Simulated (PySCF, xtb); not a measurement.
C₂H₅O₂, SMILES C(O)(C)=[OH+], charge +1. Other conformers were not sampled.

Harmonic wavenumbers (cm⁻¹) from GFN2-xTB run with xtb 6.7.1 at its own minimum, in rising order: 47, 406, 515, 527, 655, 759, 924, 988, 995, 1077, 1101, 1335, 1378, 1389, 1464, 1532, 2967, 3012, 3059, 3274, 3358.

**Question.** What does PBE-D3(BJ)/def2-SVP (PySCF) give at its own minimum? (The exact figures need the calculation; the answer reports its results.)

**Answer.** 45, 428, 528, 557, 621, 742, 896, 982, 1004, 1130, 1161, 1312, 1347, 1391, 1538, 1628, 2970, 3067, 3124, 3535, 3604. Paired by order, the mean absolute difference is 54 cm⁻¹ and the zero-point energies are 44.0 and 45.2 kcal/mol.
